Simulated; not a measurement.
Consider the isomerisation: `C[SiH2][AlH][CH2]O` → `[CH3][AlH][O]C[SiH3]`.

Gas-phase electronic energies from the program, PBE0-D4/def2-TZVP geometries. CBS: MP2 limit from def2 TZ/QZ plus the TZ coupled-cluster correction, frozen cores. DFT in def2-TZVPP. B3LYP here is the variant with VWN-RPA as its local correlation; programs differ in this. One conformer a species, not always the lowest.

CCSD(T)/CBS gives -145.0 kJ/mol.

Another level gave -129.6 kJ/mol. Which?
A. B2PLYP/def2-TZVPP
B. ωB97X-V/def2-TZVPP
C. PBE0-D4/def2-TZVPP
D. B3LYP-D4/def2-TZVPP

C. PBE0-D4 -129.6, ωB97X-V -143.6, B3LYP-D4 -149.3, B2PLYP -153.6 kJ/mol.

Largest T1 diagnostic among the species: 0.012.

In def2-TZVPP, CCSD(T) changes the Hartree–Fock value by +12.9 kJ/mol (the triples alone add +1.2 kJ/mol) and MP2 changes it by +3.6 kJ/mol.

CCSD(T)/CBS has its own doubt, a few kJ/mol and more with outer-core shells, so smaller differences from it don't rank the levels.

Wall-clock times of runs on species here (14 atoms): PBE0-D4/def2-TZVPP single point (2 runs), 4.5 to 5.5 s each; CCSD(T)/def2-TZVPP single point (2 runs), 15 to 17 min each. They ran on 4 threads of Arm Neoverse V1. The hosts were shared with other jobs. The program was a development build.
